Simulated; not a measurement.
Reaction (substitution at a C–N bond): `CNC([SiH3])S` + NH₃ → `NC([SiH3])S` + CH₃NH₂

Isolated molecules relaxed with PBE0-D4/def2-TZVP; ΔE leaves out vibrations. CCSD(T)/CBS adds triple-zeta CCSD(T) − MP2 to the extrapolated MP2 energy (def2 sets, frozen cores). This one scheme is used for every species. Functionals use def2-TZVPP. B3LYP here is the variant with VWN-RPA as its local correlation; programs differ in this. Each species was taken in one conformer, which may not be the lowest.

| level | ΔE (eV) |
| --- | --- |
| ωB97M-V | 0.15 |
| B3LYP | 0.08 |
| CCSD/def2-TZVPP | 0.14 |
| HF/def2-QZVPP | 0.03 |

(1) What does CCSD(T)/CBS give? (Estimate.)

Largest T1 diagnostic among the species: 0.011.

Answers

(1) Computed: +0.17 eV. The listed levels differ from it by -0.02, -0.09, -0.03, -0.14 eV.

The D4 term adds +0.07 eV with B3LYP and +0.04 eV with PBE0; it sums over pairs of atoms, weighted by their polarisabilities, and B3LYP, whose exchange is more repulsive, gets the larger term. In def2-TZVPP, CCSD(T) changes the Hartree–Fock value by +0.13 eV (the triples alone add +0.02 eV) and MP2 changes it by +0.16 eV.

CCSD(T)/CBS has its own doubt, a few kJ/mol and more with outer-core shells, so smaller differences from it don't rank the levels.

Wall times of runs on species here (4 to 14 atoms): B97M-V/def2-TZVPP single point (2 runs), 1.2 to 3.6 s each on 2 threads; CCSD(T)/def2-TZVPP single point (4 runs), 1.6 s to 16 min each on 2 to 4 threads. They ran on various AMD EPYC and Arm Neoverse processors (where recorded). Some hosts were shared, so the times are rough. The program was a development build.
